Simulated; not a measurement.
A series at Sn: from tetramethyltin, ligands are replaced one by one, each step taking up HCl and setting free CH₄; n counts the steps. PBE0-D4/def2-TZVP geometries.

CBS adds triple-zeta CCSD(T) − MP2 to the MP2 limit, frozen cores; atoms without spin–orbit coupling. Elements past krypton have def2 core potentials. Outer-core shells of Sn are correlated without core-valence functions. Spin–orbit coupling is left out.

```csv
n,molecule,"atomization energy, CCSD(T)/CBS (kJ/mol)"
0,`[CH3][Sn]([CH3])([CH3])[CH3]`,?
1,`[CH3][Sn]([CH3])([CH3])[Cl]`,4979.3
2,`[CH3][Sn]([CH3])([Cl])[Cl]`,3788.2
3,`[CH3][Sn]([Cl])([Cl])[Cl]`,2575.4
4,`[Cl][Sn]([Cl])([Cl])[Cl]`,1340.4
```

Task: By hand: fit a straight line y = ȳ + b (n − n̄) to the 4 given rows and predict n = 0.

Result: n̄ = 2.500, ȳ = 3170.82; Σ(n − n̄)(y − ȳ) = -6064.75, Σ(n − n̄)² = 5.000, so b = -1212.95 kJ/mol a step. Prediction: 3170.82 + (-1212.95) × (-2.500) = 6203.2 kJ/mol.

Task: By hand: compare with the computed value, 6152.2 kJ/mol, and give the steps along the whole series.

Result: The line misses by -51.0 kJ/mol (computed minus predicted). Steps: -1172.9, -1191.1, -1212.8, -1235.0 kJ/mol.

The steps differ by up to 62.1 kJ/mol, small against a whole step but well beyond the method's doubt, so the ligands' effects don't simply add. The miss is 1.1 % of the series' range. The energies themselves are unsure by some kJ/mol a bond, though much of that is common to the series.

Wall times of runs on species here (5 to 17 atoms): PBE0-D4/def2-TZVP relaxation (5 runs), 13 to 26 s each on 2 to 4 threads, plus one NVIDIA H100 GPU for 3 of the runs; PBE0-D4/def2-TZVP vibrational analysis (3 runs), 2.1 to 2.9 min each on 2 to 4 threads, plus one NVIDIA H100 GPU for 2 of the runs. They ran on various AMD EPYC, Arm Neoverse and Intel Xeon processors. The hosts and some GPUs were shared, and the program was a development build.
